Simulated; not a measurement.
Reactions of `OC=C(F)[TeH]`.

Calculated with an electronic-structure code (gas phase, PBE0-D4/def2-TZVP geometries, no zero-point term in ΔE). CCSD(T)/CBS adds triple-zeta CCSD(T) − MP2 to the extrapolated MP2 energy (def2 sets, frozen cores). This one scheme is used for every species, atoms too. For atomizations the MP2-based limit and the directly extrapolated one differ by several kJ/mol either way, and by 10 to 25 for some Ge, Se and Sn compounds, so smaller differences from it don't rank the levels. Double bonds are as drawn, so ΔE can hold a change between cis and trans. Functionals use def2-TZVPP. No spin–orbit coupling; open shells (•) take unrestricted orbitals. Spin–orbit coupling would lower the free atoms: a little for C, F, O; strongly for Te. def2 core potentials past Kr. For As, Ga, Te outer-core shells are correlated without core-valence functions, so the limit isn't a true one: a few kJ/mol of doubt a bond, and 10 to 20 or more in all where bonds break to atoms. Scalar relativity is left out up to krypton. Each species was taken in one conformer, which may not be the lowest. Close contacts that the SMILES don't draw, and that count in the energies: Te···Ga 2.88 Å in `N[SiH]([GaH2])[TeH]`.

| reaction | PBE-D4 (kcal/mol) | B2PLYP (kcal/mol) | CCSD(T)/CBS(def2) (kcal/mol) |
| --- | --- | --- | --- |
| `O/C=C(\F)[TeH]` + `C[SiH](N)[GaH2]` → `N[SiH]([GaH2])[TeH]` + `C/C(F)=C\O` | -24.3 | -20.8 | -22.7 |
| `O/C=C(\F)[TeH]` + `C[CH2][AlH2]` → `C[CH2][AlH][TeH]` + `O/C=C\F` | -38.6 | -39.3 | -40.0 |
| `O/C=C(\F)[TeH]` + H–F → `OC=C(F)F` + H₂Te | 12.5 | 12.2 | 16.4 |
| `O/C=C(\F)[TeH]` → `FC1([TeH])CO1` | 11.5 | 13.5 | 13.3 |
| `O/C=C(\F)[TeH]` → `O=CC(F)[TeH]` | -5.6 | -6.3 | -5.1 |
| `O/C=C(\F)[TeH]` → 2 C• + F• + 3 H• + O• + Te• | 728.8 | 686.7 | 698.6 |
| `O/C=C(\F)[TeH]` + `N[AsH2]` → `N[AsH][TeH]` + `O/C=C\F` | -24.5 | -23.9 | -23.2 |
| `O/C=C(\F)[TeH]` + CH₃NH₂ → `NC[TeH]` + `O/C=C\F` | 1.7 | 1.1 | 1.0 |
| `O/C=C(\F)[TeH]` + H₂ → H₂Te + `O/C=C\F` | -10.3 | -13.5 | -11.5 |
| `O/C=C(\F)[TeH]` + PH₃ → `P[TeH]` + `O/C=C\F` | -14.9 | -15.1 | -14.9 |

Largest T1 diagnostic: 0.014, for `O=CC(F)[TeH]`.

Wall-clock times of runs on species here (2 to 12 atoms): PBE-D4/def2-TZVPP single point (19 runs), 0.1 to 3.2 s each; PBE0-D4/def2-TZVPP single point (19 runs), 0.05 to 4.2 s each; PBE0-D4/def2-TZVP relaxation (19 runs), 0.15 to 83 s each; PBE0-D4/def2-TZVP vibrational analysis (17 runs), 0.15 s to 2.8 min each; CCSD(T)/def2-TZVPP single point (19 runs), 0.1 s to 3.9 min each. They ran on 2 to 4 threads of various Arm Neoverse and Intel Xeon processors (where recorded). Some hosts were shared, and the program was a development build.
